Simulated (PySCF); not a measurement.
# TeF2Me2: computed shieldings and shifts

TeF2Me2, C2H6F2Te, point group C2.

Geometry:
```json
{"atom": "Te1", "x (Å)": "-0.712", "y (Å)": "-0.928", "z (Å)": "0.016"}
{"atom": "F2", "x (Å)": "-0.581", "y (Å)": "-0.727", "z (Å)": "2.009"}
{"atom": "F3", "x (Å)": "-0.580", "y (Å)": "-0.786", "z (Å)": "-1.982"}
{"atom": "C4", "x (Å)": "1.401", "y (Å)": "-0.790", "z (Å)": "0.002"}
{"atom": "H5", "x (Å)": "1.817", "y (Å)": "-1.802", "z (Å)": "-0.087"}
{"atom": "H6", "x (Å)": "1.694", "y (Å)": "-0.334", "z (Å)": "0.955"}
{"atom": "H7", "x (Å)": "1.675", "y (Å)": "-0.192", "z (Å)": "-0.874"}
{"atom": "C8", "x (Å)": "-1.126", "y (Å)": "1.149", "z (Å)": "-0.008"}
{"atom": "H9", "x (Å)": "-2.210", "y (Å)": "1.292", "z (Å)": "0.081"}
{"atom": "H10", "x (Å)": "-0.764", "y (Å)": "1.531", "z (Å)": "-0.970"}
{"atom": "H11", "x (Å)": "-0.615", "y (Å)": "1.586", "z (Å)": "0.858"}
```

GIAO calculations in PySCF on the PBE0-D3(BJ)/def2-SVP structure: isolated species, scalar relativity only through the core potential, equivalent atoms averaged; basis pcSseg-1 (def2-TZVP on Te).

**Question.** Give the isotropic shieldings (ppm) with B3LYP, PBE0.

**Answer.** 
| atoms | environment | B3LYP | PBE0 |
| --- | --- | --- | --- |
| F2/F3 | fluorine bonded to Te | 250.5 | 257.6 |
| C4/C8 | carbon bonded to Te, 3 H | 144.9 | 152.1 |
| H5/H6/H7/H9/H10/H11 | hydrogen on a carbon bonded to Te | 29.06 | 28.93 |
| HOMO–LUMO gap (eV) | – | 6.95 | 7.41 |

**Question.** And the chemical shifts, against references computed in the same way?

**Answer.** 
```tsv
atoms	nucleus, reference	B3LYP	PBE0
F2/F3	¹⁹F, CFCl3	-78.6	-80.3
C4/C8	¹³C, TMS	34.3	32.3
H5/H6/H7/H9/H10/H11	¹H, TMS	2.33	2.34
```

**Question.** Which part of the shielding of F2/F3 depends on the functional?

**Answer.** Diamagnetic: B3LYP 477, PBE0 476 ppm; paramagnetic: B3LYP -227, PBE0 -219 ppm. The diamagnetic part, set mainly by inner electrons, hardly moves; the paramagnetic part goes with low-lying magnetically allowed excitations and carries the spread.

Te is described by an effective core potential, so it has no shielding of its own here; spin–orbit effects on the atoms bonded to it, which can be large, are absent, and the values of these neighbours are rough. Unscaled 19F shifts against computed CFCl3 carry errors that often reach 10 to 50 ppm.

Wall time of the runs with 11 atoms in the input: B3LYP/pcSseg-1 Te:def2-TZVP NMR shielding, 14 s; PBE0/pcSseg-1 Te:def2-TZVP NMR shielding, 14 s. They ran on one thread (processor not recorded). The times give a sense of scale, and aren't a controlled comparison.
